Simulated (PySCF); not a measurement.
Two species compared at the same levels of theory.

First species: C₅H₁₀Se.
Cartesian coordinates in Å at the PBE0-D3(BJ)/def2-SVP level; atoms count from 1:
```xyz
16
C5H10Se angstrom
C      0.6238    1.1867    0.8426
C      0.0629    0.0311    0.0238
C     -0.8185   -0.8673    0.9085
C     -0.7786    0.5698   -1.1470
C      1.1254   -0.8490   -0.5733
Se     2.8683   -0.6984   -0.4638
H     -0.1993    1.7933    1.2507
H      1.2656    1.8348    0.2281
H      1.2365    0.8201    1.6793
H     -1.2428   -1.7076    0.3370
H     -0.2413   -1.2802    1.7494
H     -1.6550   -0.2811    1.3203
H     -0.1723    1.2098   -1.8055
H     -1.6165    1.1701   -0.7590
H     -1.1995   -0.2474   -1.7534
H      0.7144   -1.6915   -1.1527
```

Second species: MoO2(CH2SiH3)2, C2H10MoO2Si2 (singlet state).
SMILES: `[O]=[Mo](=[O])([CH2][SiH3])[CH2][SiH3]`

Levels: CAM-B3LYP/def2-SVPD for HOMO energy, LUMO energy, HOMO–LUMO gap and static isotropic polarisability; TDDFT CAM-B3LYP/def2-SVPD for lowest singlet excitation; TDA CAM-B3LYP/def2-SVPD for lowest triplet excitation (Tamm–Dancoff). Geometries: PBE0-D3(BJ)/def2-SVP. All species are isolated and taken at one optimised geometry (atoms past krypton carry core potentials, spin–orbit coupling is left out); the electronic structure was computed with PySCF and density fitting.

Dipoles, sizes and rotational constants follow the conformer. The torsions of the flexible species, by atom-mapped SMILES:
- `[CH3:1][C:2]([CH3:3])([CH3:4])[CH:5]=[Se:6]`: C1–C2–C5–Se6 -1°

Values for the first species:

```
HOMO energy                              : -7.41 eV
LUMO energy                              : -1.21 eV
HOMO–LUMO gap                            : 6.20 eV
Lowest singlet excitation                : 2.10 eV
Lowest triplet excitation (Tamm–Dancoff) : 1.66 eV
Static isotropic polarisability          : 91.1 au
```

Q: Estimate the same properties for the second species, and the change in each.

A: 
| property | first | second | second less first |
| --- | --- | --- | --- |
| HOMO energy | -7.41 eV | -9.88 eV | -2.47 eV |
| LUMO energy | -1.21 eV | -1.73 eV | -0.52 eV |
| HOMO–LUMO gap | 6.20 eV | 8.15 eV | +1.95 eV |
| lowest singlet excitation | 2.10 eV | 4.16 eV | +2.06 eV |
| lowest triplet excitation (Tamm–Dancoff) | 1.66 eV | 3.89 eV | +2.23 eV |
| static isotropic polarisability | 91.1 au | 128.2 au | +37.1 au |

On the first: The polarisability is 13.50 Å³ as a volume (1 au = 0.148185 Å³), or 1.23 au for each of the 74 electrons. The vertical singlet–triplet gap S1 − T1 is 0.44 eV (TDDFT singlet less Tamm–Dancoff triplet; S1: HOMO→LUMO, weight 0.99; T1: HOMO→LUMO, weight 0.99). The calculation is non-relativistic and has no spin–orbit coupling, an omission that weighs most on selenium.

On the second: The polarisability is 19.00 Å³ as a volume (1 au = 0.148185 Å³). The vertical singlet–triplet gap S1 − T1 is 0.27 eV (TDDFT singlet less Tamm–Dancoff triplet; S1: HOMO→LUMO, weight 0.93; T1: HOMO→LUMO, weight 0.92). Atoms past krypton carry effective core potentials; spin–orbit coupling is left out.

Of two timed runs behind this (TDDFT CAM-B3LYP/def2-SVPD; inputs of 16 to 17 atoms), the shorter took 2.1 min of wall time and the longer 4 min, on one thread of Intel Xeon at 2.5 GHz (where recorded). Some hosts were shared with other jobs.
